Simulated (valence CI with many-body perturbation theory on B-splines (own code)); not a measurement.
Forbidden lines of Og⁶⁸⁺

Computed by configuration interaction combined with many-body perturbation theory (CI+MBPT): four valence electrons over a frozen Dirac-Fock core [Kr] 4d10, a basis of 8 s, 8 p, 9 d, 9 f, 6 g, 3 h, 2 i functions for each j, with the one-electron correlation potential Σ1 (screened to all orders), the two-electron term Σ2, the three-electron term Σ3, Breit, model QED; selected single and double excitations, second order for the rest (own B-spline code, finite nucleus).

No measured spectrum was set against this ion. As an estimate, large intervals hold to a few tenths of a per cent, small ones and those within an open d or f shell to about a per cent. Only levels of the ground parity were solved; by the run's estimate the other parity begins above the list, which can be wrong where configurations are misplaced. The start configuration was taken from a lighter ion of the sequence.

Lines 51 to 100 of 120 in falling wavelength, among levels below 160.40 eV, chosen from the decays that carry over 1 % of a level's rate. Wavelengths and rates use the calculated energies. Electric multipoles are in the length gauge, E1 and E2 with the static RPA response of the core. Weak lines are less certain than strong ones. Lines between different terms over intervals too small for the method are left out, as are lines whose strength nearly cancels. Branching is blank where the lifetime is uncertain.

Levels are named by their leading jj configuration (3d3/2^4 stands for four electrons in 3d with j = 3/2), which in mixed levels can hold well under half, so a name can repeat and another be missing. Letters in brackets count levels of one name in rising energy.

| λ vac (Å) | Upper | Lower | Type | A (s⁻¹) | Branch % |
| --- | --- | --- | --- | --- | --- |
| 229.5 | (4f5/2^2 4f7/2^2) J=7 [a] | (4f5/2^3 4f7/2) J=6 [a] | M1 | 1.37e+06 | 59.5 |
| 229.0 | (4f5/2^2 4f7/2^2) J=4 [b] | (4f5/2^3 4f7/2) J=5 [b] | M1 | 1.28e+05 | 5.8 |
| 227.7 | (4f5/2^3 4f7/2) J=2 [a] | (4f5/2^4) J=2 | M1 | 1.08e+06 | 100.0 |
| 227.5 | (4f5/2^2 4f7/2^2) J=8 [a] | (4f5/2^3 4f7/2) J=8 | M1 | 1.44e+06 | 67.9 |
| 225.9 | (4f5/2^2 4f7/2^2) J=8 [a] | (4f5/2^3 4f7/2) J=7 | M1 | 6.79e+05 | 32.1 |
| 224.9 | (4f5/2^2 4f7/2^2) J=2 [a] | (4f5/2^3 4f7/2) J=3 [b] | M1 | 7.63e+05 | 22.2 |
| 224.8 | (4f5/2^2 4f7/2^2) J=1 [a] | (4f5/2^3 4f7/2) J=2 [b] | M1 | 1.14e+06 | 50.0 |
| 223.7 | (4f5/2^2 4f7/2^2) J=6 [b] | (4f5/2^3 4f7/2) J=5 [b] | M1 | 5.12e+05 | 39.6 |
| 223.6 | (4f5/2^2 4f7/2^2) J=2 [b] | (4f5/2^3 4f7/2) J=2 [b] | M1 | 1.79e+06 | 61.5 |
| 223.1 | (4f5/2^2 4f7/2^2) J=4 [a] | (4f5/2^3 4f7/2) J=3 [a] | M1 | 9.50e+05 | 22.9 |
| 222.8 | (4f5/2^3 4f7/2) J=3 [b] | (4f5/2^4) J=2 | M1 | 2.38e+06 | 96.2 |
| 222.5 | (4f5/2^2 4f7/2^2) J=4 [c] | (4f5/2^3 4f7/2) J=5 [b] | M1 | 8.21e+04 | 2.6 |
| 222.4 | (4f5/2^2 4f7/2^2) J=3 [a] | (4f5/2^3 4f7/2) J=3 [b] | M1 | 1.57e+05 | 4.9 |
| 221.9 | (4f5/2^2 4f7/2^2) J=5 [b] | (4f5/2^3 4f7/2) J=5 [b] | M1 | 9.13e+05 | 59.3 |
| 218.8 | (4f5/2^2 4f7/2^2) J=5 [a] | (4f5/2^3 4f7/2) J=6 [a] | M1 | 1.12e+05 | 3.5 |
| 217.7 | (4f5/2^2 4f7/2^2) J=3 [a] | (4f5/2^3 4f7/2) J=2 [a] | M1 | 1.84e+06 | 57.1 |
| 217.6 | (4f5/2^2 4f7/2^2) J=2 [a] | (4f5/2^3 4f7/2) J=3 [a] | M1 | 6.20e+05 | 18.0 |
| 217.4 | (4f5/2^2 4f7/2^2) J=6 [a] | (4f5/2^3 4f7/2) J=5 [a] | M1 | 3.95e+06 | 91.1 |
| 216.3 | (4f5/2^3 4f7/2) J=4 [a] | (4f5/2^4) J=4 | M1 | 1.87e+06 | 100.0 |
| 215.3 | (4f5/2^2 4f7/2^2) J=3 [a] | (4f5/2^3 4f7/2) J=3 [a] | M1 | 9.16e+05 | 28.4 |
| 214.9 | (4f5/2^2 4f7/2^2) J=2 [b] | (4f5/2^3 4f7/2) J=3 [b] | M1 | 2.64e+05 | 9.1 |
| 214.2 | (4f5/2^3 4f7/2) J=2 [b] | (4f5/2^4) J=2 | M1 | 3.76e+05 | 99.8 |
| 210.7 | (4f5/2^2 4f7/2^2) J=2 [c] | (4f5/2^3 4f7/2) J=2 [b] | M1 | 2.10e+05 | 6.9 |
| 210.5 | (4f5/2^2 4f7/2^2) J=2 [b] | (4f5/2^3 4f7/2) J=2 [a] | M1 | 8.37e+05 | 28.8 |
| 210.1 | (4f5/2^2 4f7/2^2) J=2 [a] | (4f5/2^3 4f7/2) J=1 [a] | M1 | 2.00e+06 | 58.2 |
| 209.4 | (4f5/2^2 4f7/2^2) J=4 [b] | (4f5/2^3 4f7/2) J=3 [b] | M1 | 1.16e+06 | 52.3 |
| 209.2 | (4f5/2^2 4f7/2^2) J=9 | (4f5/2^3 4f7/2) J=8 | M1 | 1.44e+06 | 100.0 |
| 207.1 | (4f5/2^2 4f7/2^2) J=5 [a] | (4f5/2^3 4f7/2) J=4 [a] | M1 | 2.02e+06 | 62.2 |
| 206.8 | (4f5/2^2 4f7/2^2) J=3 [b] | (4f5/2^3 4f7/2) J=2 [b] | M1 | 3.49e+05 | 22.9 |
| 206.8 | (4f5/2^2 4f7/2^2) J=4 [a] | (4f5/2^3 4f7/2) J=4 [a] | M1 | 2.47e+06 | 59.5 |
| 205.4 | (4f5/2^2 4f7/2^2) J=8 [b] | (4f5/2^3 4f7/2) J=8 | M1 | 1.35e+04 |  |
| 204.8 | (4f5/2^3 4f7/2) J=6 [a] | (4f5/2^4) J=4 | E2 | 1.84e+02 | 5.8 |
| 204.1 | (4f5/2^2 4f7/2^2) J=8 [b] | (4f5/2^3 4f7/2) J=7 | M1 | 6.62e+05 |  |
| 204.0 | (4f5/2^2 4f7/2^2) J=4 [c] | (4f5/2^3 4f7/2) J=3 [b] | M1 | 2.22e+06 | 70.7 |
| 203.2 | (4f5/2^2 4f7/2^2) J=4 [b] | (4f5/2^3 4f7/2) J=3 [a] | M1 | 4.12e+05 | 18.6 |
| 202.9 | (4f5/2^2 4f7/2^2) J=2 [c] | (4f5/2^3 4f7/2) J=3 [b] | M1 | 5.64e+05 | 18.7 |
| 202.4 | (4f5/2^2 4f7/2^2) J=1 [a] | (4f5/2^3 4f7/2) J=1 [a] | M1 | 1.13e+06 | 49.6 |
| 201.0 | (4f5/2^3 4f7/2) J=3 [a] | (4f5/2^4) J=4 | M1 | 7.14e+05 | 94.3 |
| 200.1 | (4f5/2^2 4f7/2^2) J=3 [a] | (4f5/2^3 4f7/2) J=4 [a] | M1 | 1.38e+05 | 4.3 |
| 199.3 | (4f5/2^2 4f7/2^2) J=3 [b] | (4f5/2^3 4f7/2) J=3 [b] | M1 | 2.69e+05 | 17.6 |
| 199.0 | (4f5/2^2 4f7/2^2) J=2 [c] | (4f5/2^3 4f7/2) J=2 [a] | M1 | 8.98e+05 | 29.8 |
| 198.0 | (4f5/2^2 4f7/2^2) J=4 [c] | (4f5/2^3 4f7/2) J=3 [a] | M1 | 2.99e+05 | 9.5 |
| 197.2 | (4f5/2^2 4f7/2^2) J=6 [b] | (4f5/2^3 4f7/2) J=7 | M1 | 5.69e+04 | 4.4 |
| 197.0 | (4f5/2^2 4f7/2^2) J=2 [c] | (4f5/2^3 4f7/2) J=3 [a] | M1 | 9.51e+05 | 31.5 |
| 195.6 | (4f5/2^2 4f7/2^2) J=3 [b] | (4f5/2^3 4f7/2) J=2 [a] | M1 | 3.22e+05 | 21.1 |
| 195.3 | (4f5/2^2 4f7/2^2) J=6 [b] | (4f5/2^3 4f7/2) J=6 [a] | M1 | 6.46e+05 | 50.0 |
| 195.2 | (4f5/2^3 4f7/2) J=3 [b] | (4f5/2^4) J=4 | M1 | 9.40e+04 | 3.8 |
| 194.0 | (4f5/2^2 4f7/2^2) J=5 [b] | (4f5/2^3 4f7/2) J=6 [a] | M1 | 5.12e+05 | 33.2 |
| 193.6 | (4f5/2^2 4f7/2^2) J=3 [b] | (4f5/2^3 4f7/2) J=3 [a] | M1 | 1.05e+05 | 6.9 |
| 193.5 | (4f5/2^2 4f7/2^2) J=7 [b] | (4f5/2^3 4f7/2) J=8 | M1 | 4.22e+05 | 46.1 |

Time and hardware: the calculation behind this took 4.3 min on one thread of Arm Neoverse V1. The host was shared with other jobs.
